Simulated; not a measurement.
Results of a calculation; reference values are marked as such.
Ionisation of neutral francium, [Rn] 7s1, to [Rn] as the strength of local exchange is varied. Code: a radial shooting solver on a logarithmic mesh with Libxc functionals. Model: scalar-relativistic Kohn-Sham, Slater X-alpha exchange (alpha = 2/3 is LDA exchange), no correlation, spin-unpolarised, spherical densities, point nucleus.

[
 {"alpha": "0.567", "E(Fr) (hartree)": "-24175.8538", "exchange (hartree)": "-344.5952", "IE (eV)": "3.172", "-e of the level emptied (eV)": "1.387 (7s)", "<r> of it (bohr)": "5.977"},
 {"alpha": "0.667", "E(Fr) (hartree)": "-24237.1333", "exchange (hartree)": "-406.4036", "IE (eV)": "3.499", "-e of the level emptied (eV)": "1.674 (7s)", "<r> of it (bohr)": "5.689"},
 {"alpha": "0.796", "E(Fr) (hartree)": "-24316.4147", "exchange (hartree)": "-486.5933", "IE (eV)": "3.944", "-e of the level emptied (eV)": "2.077 (7s)", "<r> of it (bohr)": "5.367"},
 {"alpha": "0.806", "E(Fr) (hartree)": "-24322.5714", "exchange (hartree)": "-492.8310", "IE (eV)": "3.980", "-e of the level emptied (eV)": "2.109 (7s)", "<r> of it (bohr)": "5.344"},
 {"alpha": "0.831", "E(Fr) (hartree)": "-24337.9700", "exchange (hartree)": "-508.4388", "IE (eV)": "4.070", "-e of the level emptied (eV)": "2.192 (7s)", "<r> of it (bohr)": "5.287"},
 {"alpha": "0.848", "E(Fr) (hartree)": "-24348.4466", "exchange (hartree)": "-519.0631", "IE (eV)": "4.131", "-e of the level emptied (eV)": "2.249 (7s)", "<r> of it (bohr)": "5.250"},
 {"alpha": "1.042", "E(Fr) (hartree)": "-24468.3225", "exchange (hartree)": "-640.9375", "IE (eV)": "4.865", "-e of the level emptied (eV)": "2.942 (7s)", "<r> of it (bohr)": "4.867"}
]

NIST Atomic Spectra Database: 4.073 eV (measured). The Delta-SCF value meets it near alpha = 0.83. Spin polarisation and multiplet splitting are left out, so open shells lie too high by an amount that depends on their filling.

Beside tabulated values, note that spin-unpolarised runs miss the spin-polarisation part of the exchange energy of open shells, and scalar-relativistic runs lack spin-orbit coupling.

Time and hardware: 14 timed runs behind this took 0.15 to 0.17 s of wall time each (median 0.16 s), on one thread (processor not recorded).
